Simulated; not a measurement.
Reactions of CH7F2NSi2, SMILES `C[SiH](F)N[SiH2]F`.

Calculated with an electronic-structure code (gas phase, PBE0-D4/def2-TZVP geometries, no zero-point term in ΔE). CCSD(T)/CBS is the MP2 limit (def2-TZVPP, def2-QZVPP) plus CCSD(T) − MP2 in def2-TZVPP, frozen cores. This one scheme is used for every species. For Ga outer-core shells are correlated without core-valence functions, which leaves a few kJ/mol of doubt a bond. Scalar relativity is left out up to krypton. Each species was taken in one conformer, which may not be the lowest.

**Question.** Order these by ΔE at CCSD(T)/CBS, lowest first. (Best estimate.)
A. `C[SiH](F)N[SiH2]F` + `[SiH3][N]([SiH3])[GaH2]` → `F[SiH2][N]([SiH3])[GaH2]` + `C[SiH](F)N[SiH3]`
B. `C[SiH](F)N[SiH2]F` + `B[SiH2]CN` → `C[SiH](F)CN` + `B[SiH2]N[SiH2]F`
C. `C[SiH](F)N[SiH2]F` + `CB[SiH3]` → `CB[SiH](C)F` + `F[SiH2]N[SiH3]`
D. `C[SiH](F)N[SiH2]F` + `N=C=O` → `C[SiH](F)N=C=O` + `N[SiH2]F`
E. `C[SiH](F)N[SiH2]F` + `N[Si](N)(F)CF` → `F[SiH2]N[SiH](F)F` + `CC[Si](N)(N)F`
F. `C[SiH](F)N[SiH2]F` + `C=C(N)O` → `C[SiH](F)N[SiH3]` + `N/C(O)=C\F`

**Answer.** E (-2.18 eV), D (-0.31 eV), A (+0.01 eV), B (+0.24 eV), C (+0.36 eV), F (+2.68 eV).

Largest T1 diagnostic: 0.018, for `N=C=O`.

Wall times of runs on species here: PBE0-D4/def2-TZVP vibrational analysis (13 runs), 16 s to 5.9 min each. They ran on 2 to 4 threads of various AMD EPYC, Arm Neoverse and Intel Xeon processors (where recorded), plus one NVIDIA H100 GPU for 2 of the runs. Some shared hosts and GPUs; development build.
